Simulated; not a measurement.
A geometry optimisation was started from the structure below. C3H12Si2 (intended: SMILES CC(C)([SiH3])[SiH3]), positions of C2 and Si4 exchanged.

```xyz
17

C     -0.0796    -0.9559     1.2958
C     -1.5116     0.9840    -0.1252
C      0.0632    -1.0562    -1.2164
Si    -0.0011    -0.1306     0.0052
Si     1.5275     0.9661     0.0482
H     -0.9849    -1.6008     1.2922
H     -0.1265    -0.2923     2.1866
H      0.8126    -1.6114     1.3948
H      0.1203    -0.4657    -2.1567
H     -0.8396    -1.7029    -1.2640
H      0.9579    -1.7135    -1.1614
H     -2.7278     0.1585    -0.1614
H     -1.5654     1.8804     1.0394
H     -1.4292     1.7847    -1.3560
H      1.4590     1.8625     1.2120
H      2.7301     0.1262     0.1501
H      1.5952     1.7668    -1.1834
```
Charge 0, spin multiplicity 1.

The numbers are results of PBE-D3(BJ)/def2-TZVP, restricted as run, not measurements.

After 8 energy evaluations the energy has fallen by 221.8 kcal/mol and the bond lengths have relaxed within the skeleton that the exchange created, giving an isomer of the intended molecule, SMILES C[Si](C)(C)[SiH3]. Against the start: Newly counted as bonds: C2–H12 (1.47 → 1.10 Å), C2–H13 (1.47 → 1.10 Å), C2–H14 (1.47 → 1.10 Å). The end point (C3v): minimum.

Final geometry:
```xyz
17

C     -0.2071    -1.1043     1.5813
C     -1.6410     1.0285    -0.1343
C     -0.0318    -1.2274    -1.5018
Si    -0.1168    -0.0799    -0.0035
Si     1.8177     1.2610     0.0529
H     -1.1048    -1.7419     1.5755
H     -0.2559    -0.4597     2.4708
H      0.6712    -1.7577     1.6850
H      0.0232    -0.6558    -2.4395
H     -0.9273    -1.8666    -1.5469
H      0.8496    -1.8830    -1.4532
H     -2.5571     0.4183    -0.1621
H     -1.7144     1.7099     0.7255
H     -1.6136     1.6391    -1.0484
H      1.8057     2.1950     1.2272
H      3.0598     0.4256     0.1569
H      1.9428     2.0987    -1.1857
```

The intended structure (SMILES CC(C)([SiH3])[SiH3]) lies 26.8 kcal/mol higher at this level. Bonds are judged by distance (1.2 times the sum of covalent radii, 1.32 for bridging hydrogen, 1.5 where pieces are held stiffly; atoms across a flat four-ring of two O, N, S or halogen bridges, and doubly bridged s-block atoms, are not joined).
